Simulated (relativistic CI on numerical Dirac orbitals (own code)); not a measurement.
Rg¹⁰⁸⁺: sensitivity of the levels to the model

Base calculation: Dirac-Coulomb-Breit CI, separate exchange-only KLI orbitals for each configuration, model QED (radiative potential, 1s self-energy scaled to tabulated hydrogen-like ionisation energies up to Z = 110 and extrapolated), unscaled Slater integrals.

Configurations in the expansion (outside the closed core 1s2): 2s, 2p, 3s, 3p, 3d, 4s, 4p, 4d, 4f, 5s, 5p, 5d, 5f, 5g, 6s, 6p, 6d. Levels of other configurations are missing.

The lowest level and the first level of each name with at least 55 % of one term (blank where a level has no safe partner in the second run):

```
     Level  Base (eV)  Shift (eV)
 2s 2S_1/2        0.0         0.0
2p 2P°_1/2      305.7       -99.5
2p 2P°_3/2    11422.7    -11216.6
 3s 2S_1/2    31183.5     -8519.1
3p 2P°_1/2    31249.5     -8527.2
3p 2P°_3/2    34574.8    -11852.5
 3d 2D_3/2    34579.0    -11831.5
 3d 2D_5/2    35289.4    -12541.9
 4s 2S_1/2    41527.9    -10956.3
4p 2P°_1/2    41552.0    -10956.5
4p 2P°_3/2    42925.7    -12330.1
 4d 2D_3/2    42927.9    -12322.0
4f 2F°_5/2    43231.0    -12624.4
 4d 2D_5/2    43231.7    -12625.8
4f 2F°_7/2    43371.6    -12765.0
 5s 2S_1/2    46097.2    -11871.3
5p 2P°_1/2    46108.6    -11870.6
5p 2P°_3/2    46797.8    -12559.7
 5d 2D_3/2    46799.0    -12555.7
5f 2F°_5/2    46954.4    -12710.7
 5d 2D_5/2    46954.8    -12711.5
 5g 2G_7/2    47026.8    -12783.1
```

At this charge energies of transitions that change n are usually good to better than 1 %, and those within a shell (Δn = 0) to a few per cent.

(1) One thing was changed in a second run, which moved the levels as shown. Which?
A. valence Slater integrals scaled by 0.9
B. Breit term removed
C. QED terms removed
D. non-relativistic limit
E. configuration mixing switched off

Results:

(1) D. Non-relativistic limit. Without relativity the fine structure collapses and s electrons lose their extra binding.

Of two timed runs behind this, the shorter needed 0.16 s of wall time and the longer 0.85 s, on one thread (processor not recorded).
